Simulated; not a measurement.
Mean bond length (Å) of eight silicon and germanium compounds: PBE-D3(BJ) beside B3LYP-D3(BJ), computed with an electronic-structure code for isolated molecules in the bases named; differences from unrounded values. The eight are the first of their class met in an unordered collection, after screening for sound electronic states; none was chosen by its value. Each level has its own optimised geometry.

```json
[
 {"molecule": "C3H10ClNSi, SMILES CN([Si@@H](C)Cl)C", "basis": "def2-SVP", "B3LYP-D3(BJ)": "1.335", "PBE-D3(BJ)": "___", "difference": "___"},
 {"molecule": "C₂H₇NOSi₂, SMILES N[Si@]1(O)C=C[SiH2]1", "basis": "def2-SVP", "B3LYP-D3(BJ)": "1.468", "PBE-D3(BJ)": "1.478", "difference": "0.009"},
 {"molecule": "C2H6F2OSi, SMILES COC([SiH3])(F)F", "basis": "def2-SVP", "B3LYP-D3(BJ)": "1.384", "PBE-D3(BJ)": "1.394", "difference": "0.010"},
 {"molecule": "BrFGeH₂O₂, SMILES [OH][Ge]([F])([OH])[Br]", "basis": "def2-SVP", "B3LYP-D3(BJ)": "1.578", "PBE-D3(BJ)": "1.589", "difference": "0.012"},
 {"molecule": "C2H9NSi3, SMILES [SiH3][Si@H]1CN=C[SiH2]1", "basis": "def2-SVP", "B3LYP-D3(BJ)": "1.570", "PBE-D3(BJ)": "1.579", "difference": "0.009"},
 {"molecule": "C₂H₉NOSi₂, SMILES C(=N/[SiH2]C)/[SiH2]O", "basis": "def2-SVP", "B3LYP-D3(BJ)": "1.418", "PBE-D3(BJ)": "___", "difference": "___"},
 {"molecule": "H₇NSSi₂, SMILES [SiH3]S[SiH2]N", "basis": "def2-SVP", "B3LYP-D3(BJ)": "1.554", "PBE-D3(BJ)": "1.565", "difference": "0.011"},
 {"molecule": "C2H5FO2Si, SMILES OC([Si@H](C)F)=O", "basis": "def2-SVP", "B3LYP-D3(BJ)": "1.373", "PBE-D3(BJ)": "___", "difference": "___"}
]
```

Complete the blanks. (Estimate from the structure and the level; the computed values follow.)


- C3H10ClNSi, SMILES CN([Si@@H](C)Cl)C, PBE-D3(BJ): 1.342
- C3H10ClNSi, SMILES CN([Si@@H](C)Cl)C, difference: 0.007
- C2H5FO2Si, SMILES OC([Si@H](C)F)=O, PBE-D3(BJ): 1.382
- C2H5FO2Si, SMILES OC([Si@H](C)F)=O, difference: 0.009
- C₂H₉NOSi₂, SMILES C(=N/[SiH2]C)/[SiH2]O, PBE-D3(BJ): 1.429
- C₂H₉NOSi₂, SMILES C(=N/[SiH2]C)/[SiH2]O, difference: 0.011

PBE-D3(BJ) lies below B3LYP-D3(BJ) in 0 and above it in 8 of the eight; the mean signed difference is 0.010 and the largest 0.012 Å.
